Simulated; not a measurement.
Input (B3LYP-D3(BJ)/def2-TZVP):

Input:
```yaml
crystal:
  periodic: [false, false, false]
  atoms:
    - {symbol: Ge, position_ang: [1.13232312, 1.78861564, 0.36839396]}
    - {symbol: C, position_ang: [0.11605711, -0.00074320, 0.06149818]}
    - {symbol: C, position_ang: [-0.12601824, -0.65217708, 1.41523046]}
    - {symbol: C, position_ang: [0.99982009, -0.91664073, -0.77239324]}
    - {symbol: C, position_ang: [-1.21394725, 0.17786248, -0.64504678]}
    - {symbol: H, position_ang: [0.80492351, 2.30912203, -1.18833748]}
    - {symbol: H, position_ang: [-0.26385946, 2.56388167, 0.87184378]}
    - {symbol: H, position_ang: [-0.64138886, -1.62057459, 1.32999490]}
    - {symbol: H, position_ang: [0.81974791, -0.82214855, 1.93430243]}
    - {symbol: H, position_ang: [-0.73548650, 0.00143741, 2.03897137]}
    - {symbol: H, position_ang: [1.95732280, -1.08398966, -0.27438556]}
    - {symbol: H, position_ang: [1.20329687, -0.45787509, -1.73980364]}
    - {symbol: H, position_ang: [0.53791096, -1.89923184, -0.95128364]}
    - {symbol: H, position_ang: [-1.05856818, 0.64900510, -1.61433805]}
    - {symbol: H, position_ang: [-1.86028485, 0.82960171, -0.05900977]}
    - {symbol: H, position_ang: [-1.73945720, -0.77791676, -0.80512298]}
basis:
  gaussian:
    orbitals: def2-TZVP
hamiltonian:
  xc: b3lyp
  dispersion: d3bj
total_charge: -1
relax: {f_tol: 0.002, max_steps: 150}
```

Output:

```
WARN dft: RAYON_NUM_THREADS=8 ignored (pool sized by the plan → 8); use --threads N
Functional definition: B3LYP
integrals: 0.20 GiB planned
1593 factors; their error is unknown
mean field: 1.85 GiB planned
mean field evaluation 1: about -60841.0818 eV, gradient 5.9e1 eV
mean field evaluation 2: about -60833.4124 eV, gradient 7.9e1 eV
mean field evaluation 4: about -60848.9747 eV, gradient 4.1e0 eV
mean field evaluation 8: about -60849.0136 eV, gradient 7.5e-2 eV
mean field evaluation 16: about -60849.1973 eV, gradient 2.6e-4 eV
mean field -60849.19726497 eV, -2236.1667544205 hartree, gradient 2.5e-5 eV, S^2 0.000000; 0 other end points of the search recorded, 0 dependent functions left out
the calculation of the forces begins
reference -60849.19757127 eV, -2236.1667656766 hartree; 34, 34 occupied and 204, 204 virtual orbitals, 1593 factors
relax step   1: F+E_penalty+E_count = -60849.88536564 eV  Δ(F+E_penalty+E_count) = +0.000e0 eV  max|allowed force component| = 6.337e-1 eV/Å  Δτ_max = 0.0000 Å  (29 SCF iters, accepted)
these checks for a lower state are left out or cut short: starts, cluster_reference, orbital_swaps, neighbouring_geometries, increment
integrals: 0.20 GiB planned
1593 factors; their error is unknown
mean field: 1.85 GiB planned
mean field -60849.22871942 eV, -2236.1679103500 hartree, gradient 1.5e-5 eV, S^2 0.000000; 0 other end points of the search recorded, 0 dependent functions left out
the calculation of the forces begins
reference -60849.22902511 eV, -2236.1679215841 hartree; 34, 34 occupied and 204, 204 virtual orbitals, 1593 factors
relax step   2: F+E_penalty+E_count = -60849.90825778 eV  Δ(F+E_penalty+E_count) = -2.289e-2 eV  max|allowed force component| = 3.161e-1 eV/Å  Δτ_max = 0.1217 Å  (30 SCF iters, accepted)
these checks for a lower state are left out or cut short: starts, cluster_reference, orbital_swaps, neighbouring_geometries, increment
integrals: 0.20 GiB planned
1593 factors; their error is unknown
mean field: 1.84 GiB planned
mean field evaluation 32: about -60849.2551 eV, gradient 1.6e-5 eV
mean field -60849.25513610 eV, -2236.1688811450 hartree, gradient 1.6e-5 eV, S^2 0.000000; 0 other end points of the search recorded, 0 dependent functions left out
the calculation of the forces begins
reference -60849.25544327 eV, -2236.1688924336 hartree; 34, 34 occupied and 204, 204 virtual orbitals, 1593 factors
relax step   3: F+E_penalty+E_count = -60849.93552369 eV  Δ(F+E_penalty+E_count) = -2.727e-2 eV  max|allowed force component| = 4.638e-2 eV/Å  Δτ_max = 0.0587 Å  (31 SCF iters, accepted)
these checks for a lower state are left out or cut short: starts, cluster_reference, orbital_swaps, neighbouring_geometries, increment
integrals: 0.20 GiB planned
1593 factors; their error is unknown
mean field: 1.84 GiB planned
mean field -60849.25684328 eV, -2236.1689438827 hartree, gradient 1.6e-5 eV, S^2 0.000000; 0 other end points of the search recorded, 0 dependent functions left out
the calculation of the forces begins
reference -60849.25715062 eV, -2236.1689551772 hartree; 34, 34 occupied and 204, 204 virtual orbitals, 1593 factors
relax step   4: F+E_penalty+E_count = -60849.93658541 eV  Δ(F+E_penalty+E_count) = -1.062e-3 eV  max|allowed force component| = 3.104e-2 eV/Å  Δτ_max = 0.0149 Å  (31 SCF iters, accepted)
these checks for a lower state are left out or cut short: starts, cluster_reference, orbital_swaps, neighbouring_geometries, increment
integrals: 0.20 GiB planned
1593 factors; their error is unknown
mean field: 1.84 GiB planned
mean field -60849.25700235 eV, -2236.1689497286 hartree, gradient 1.6e-5 eV, S^2 0.000000; 0 other end points of the search recorded, 0 dependent functions left out
the calculation of the forces begins
reference -60849.25730967 eV, -2236.1689610225 hartree; 34, 34 occupied and 204, 204 virtual orbitals, 1593 factors
relax step   5: F+E_penalty+E_count = -60849.93666121 eV  Δ(F+E_penalty+E_count) = -7.580e-5 eV  max|allowed force component| = 5.870e-3 eV/Å  Δτ_max = 0.0021 Å  (32 SCF iters, accepted)
these checks for a lower state are left out or cut short: starts, cluster_reference, orbital_swaps, neighbouring_geometries, increment
integrals: 0.20 GiB planned
1593 factors; their error is unknown
mean field: 1.84 GiB planned
mean field -60849.25694937 eV, -2236.1689477815 hartree, gradient 1.6e-5 eV, S^2 0.000000; 0 other end points of the search recorded, 0 dependent functions left out
the calculation of the forces begins
reference -60849.25725663 eV, -2236.1689590733 hartree; 34, 34 occupied and 204, 204 virtual orbitals, 1593 factors
relax step   6: F+E_penalty+E_count = -60849.93666738 eV  Δ(F+E_penalty+E_count) = -6.167e-6 eV  max|allowed force component| = 2.773e-3 eV/Å  Δτ_max = 0.0023 Å  (32 SCF iters, accepted)
these checks for a lower state are left out or cut short: starts, cluster_reference, orbital_swaps, neighbouring_geometries, increment
integrals: 0.20 GiB planned
1593 factors; their error is unknown
mean field: 1.84 GiB planned
mean field -60849.25701159 eV, -2236.1689500680 hartree, gradient 1.6e-5 eV, S^2 0.000000; 0 other end points of the search recorded, 0 dependent functions left out
the calculation of the forces begins
reference -60849.25731888 eV, -2236.1689613608 hartree; 34, 34 occupied and 204, 204 virtual orbitals, 1593 factors
relax step   7: F+E_penalty+E_count = -60849.93666850 eV  Δ(F+E_penalty+E_count) = -1.127e-6 eV  max|allowed force component| = 2.229e-3 eV/Å  Δτ_max = 0.0013 Å  (32 SCF iters, accepted)
these checks for a lower state are left out or cut short: starts, cluster_reference, orbital_swaps, neighbouring_geometries, increment
integrals: 0.20 GiB planned
1593 factors; their error is unknown
mean field: 1.85 GiB planned
mean field evaluation 64: about -60849.2570 eV, gradient 4.1e-4 eV
mean field -60849.25699988 eV, -2236.1689496378 hartree, gradient 1.6e-5 eV, S^2 0.000000; 0 other end points of the search recorded, 0 dependent functions left out
the calculation of the forces begins
reference -60849.25730717 eV, -2236.1689609304 hartree; 34, 34 occupied and 204, 204 virtual orbitals, 1593 factors
relax step   8: F+E_penalty+E_count = -60849.93666885 eV  Δ(F+E_penalty+E_count) = -3.513e-7 eV  max|allowed force component| = 1.506e-4 eV/Å  Δτ_max = 0.0002 Å  (32 SCF iters, accepted)
integrals: 0.20 GiB planned
1593 factors; their error is unknown
mean field: 1.85 GiB planned
mean field -60849.25699988 eV, -2236.1689496378 hartree, gradient 1.6e-5 eV, S^2 0.000000; 1 other end points of the search recorded, 0 dependent functions left out
the calculation of the forces begins
reference -60849.25730717 eV, -2236.1689609304 hartree; 34, 34 occupied and 204, 204 virtual orbitals, 1593 factors
Total energy: -60849.93697614 eV, -2236.1939383045 hartree
Atom 0 at     1.123383     1.819047     0.358677 Å, force     0.000040    -0.000053     0.000070 eV/Å
Atom 1 at     0.107111    -0.003981     0.056677 Å, force    -0.000093     0.000073    -0.000085 eV/Å
Atom 2 at    -0.129820    -0.648235     1.420631 Å, force     0.000105    -0.000059    -0.000123 eV/Å
Atom 3 at     1.002697    -0.914989    -0.779716 Å, force    -0.000028    -0.000089     0.000151 eV/Å
Atom 4 at    -1.231065     0.172097    -0.653424 Å, force     0.000002     0.000033     0.000052 eV/Å
Atom 5 at     0.870167     2.332354    -1.163276 Å, force    -0.000034     0.000027    -0.000068 eV/Å
Atom 6 at    -0.199466     2.584661     0.913527 Å, force    -0.000029     0.000038     0.000060 eV/Å
Atom 7 at    -0.612869    -1.636775     1.325292 Å, force    -0.000004    -0.000001     0.000048 eV/Å
Atom 8 at     0.810202    -0.788687     1.962500 Å, force     0.000011     0.000019     0.000072 eV/Å
Atom 9 at    -0.776692    -0.023551     2.043507 Å, force    -0.000010     0.000026    -0.000063 eV/Å
Atom 10 at     1.975762    -1.063134    -0.302016 Å, force    -0.000021     0.000023    -0.000031 eV/Å
Atom 11 at     1.185561    -0.485792    -1.769156 Å, force     0.000006    -0.000007    -0.000024 eV/Å
Atom 12 at     0.546612    -1.909906    -0.927244 Å, force    -0.000002    -0.000004    -0.000024 eV/Å
Atom 13 at    -1.096257     0.632047    -1.634781 Å, force     0.000012     0.000005     0.000020 eV/Å
Atom 14 at    -1.896620     0.820700    -0.079714 Å, force     0.000034    -0.000020    -0.000023 eV/Å
Atom 15 at    -1.746314    -0.797629    -0.800969 Å, force     0.000011    -0.000011    -0.000032 eV/Å
Dipole moment:    -0.201209    -0.664480    -0.022923 e Å
```
